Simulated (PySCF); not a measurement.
Finite-field polarisability of Ba²⁺ (barium, charge +2)

[Xe], closed-shell 1S. All numbers are calculated (PySCF 2.14, the spin-free X2C one-electron Hamiltonian (Gaussian nucleus), in x2c-TZVPPall with one added diffuse shell each of s, p, d type (12s8p7d2f1g, 94 functions)). Frozen: [Kr] 4d10. Energy changes in a uniform field (μhartree):

| axis | F (au) | HF | MP2 | CCSD | CCSD(T) |
| --- | --- | --- | --- | --- | --- |
| x | 0.0044 | -100.899 | -101.334 | -101.261 | -101.377 |
| x | 0.0088 | -403.642 | -405.384 | -405.093 | -405.555 |

Q: Derive α along x at CCSD(T) from the two fields.

A: With ΔE = −αF²/2 − γF⁴/24, α = −(16 ΔE(F) − ΔE(2F))/(6F²) = 10.47 bohr³.

Q: And the mean polarisability at each level?

A: HF 10.42, MP2 10.47, CCSD 10.46, CCSD(T) 10.47 bohr³.
